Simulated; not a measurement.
Reaction (ligand exchange at the Si–C bond): `F/C(Cl)=C\[SiH3]` + `C[O][Zn][OH]` → `C[O][Zn][O][SiH3]` + `C=C(F)Cl`

Calculated with an electronic-structure code (gas phase, PBE0-D4/def2-TZVP geometries, no zero-point term in ΔE). CCSD(T)/CBS adds triple-zeta CCSD(T) − MP2 to the extrapolated MP2 energy (def2 sets, frozen cores). Functionals use def2-TZVPP. B3LYP here is the variant with VWN-RPA as its local correlation; programs differ in this. Scalar relativity is left out up to krypton. One conformer a species, not always the lowest.

`F/C(Cl)=C\[SiH3]`:

```xyz
9

F     1.866    0.629    0.525
C     0.742    1.246    0.183
Cl    0.944    2.944    0.199
C    -0.363    0.588   -0.121
Si   -0.460   -1.272   -0.101
H    -1.224    1.187   -0.388
H    -1.851   -1.655   -0.451
H     0.475   -1.863   -1.092
H    -0.128   -1.804    1.246
```

`C[O][Zn][OH]`:

Cartesian coordinates in Å:
```
C -1.463 -0.165 -0.491
O -0.300 0.601 -0.646
Zn 1.178 0.428 0.301
O 2.665 0.440 1.253
H -2.209 0.189 -1.210
H -1.904 -0.074 0.511
H -1.298 -1.233 -0.688
H 3.332 -0.187 0.970
```

`C[O][Zn][O][SiH3]`:

Cartesian coordinates in Å:
```
C -1.317 2.471 0.697
O -1.400 1.140 1.132
Zn -0.322 -0.167 0.659
O 0.679 -1.572 0.340
Si 1.397 -2.402 -0.857
H -1.441 2.570 -0.390
H -0.369 2.951 0.973
H -2.124 3.038 1.173
H 1.798 -3.743 -0.354
H 2.615 -1.698 -1.350
H 0.485 -2.588 -2.024
```

`C=C(F)Cl`:

```xyz
6

C    -0.296   -0.163   -0.686
C     0.157    0.078    0.527
F    -0.435   -0.384    1.618
Cl    1.547    1.000    0.902
H    -1.188   -0.762   -0.811
H     0.216    0.231   -1.550
```

| level | ΔE (kcal/mol) |
| --- | --- |
| B3LYP | -24.4 |
| MP2/def2-QZVPP | -23.9 |

What does CCSD(T)/CBS give? (Best estimate.)

The program gave: -24.1 kcal/mol. The listed levels differ from it by -0.3, 0.2 kcal/mol.

Largest T1 diagnostic among the species: 0.017.

In def2-TZVPP, CCSD(T) changes the Hartree–Fock value by +6.5 kcal/mol (the triples alone add +1.1 kcal/mol) and MP2 changes it by +6.9 kcal/mol. From PBE to PBE0 (25 % exact exchange), in def2-TZVPP and without D4, ΔE moves by −2.3 kcal/mol.

CCSD(T)/CBS has its own doubt, a few kJ/mol, so smaller differences from it don't rank the levels.

Wall times of runs on species here (6 to 11 atoms): PBE0-D4/def2-TZVPP single point (4 runs), 2.1 to 3.2 s each on 2 to 4 threads, plus one NVIDIA H100 GPU for one of the runs; MP2/def2-QZVPP single point (2 runs), 14 to 21 s each on 2 to 4 threads; CCSD(T)/def2-TZVPP single point (2 runs), 21 to 78 s each on 2 to 4 threads; PBE0-D4/def2-TZVP vibrational analysis (3 runs), 61 to 81 s each on 2 to 4 threads, plus one NVIDIA H100 GPU for one of the runs. They ran on various AMD EPYC and Arm Neoverse processors (where recorded). Some hosts and some GPUs were shared, so the times are rough. The program was a development build.
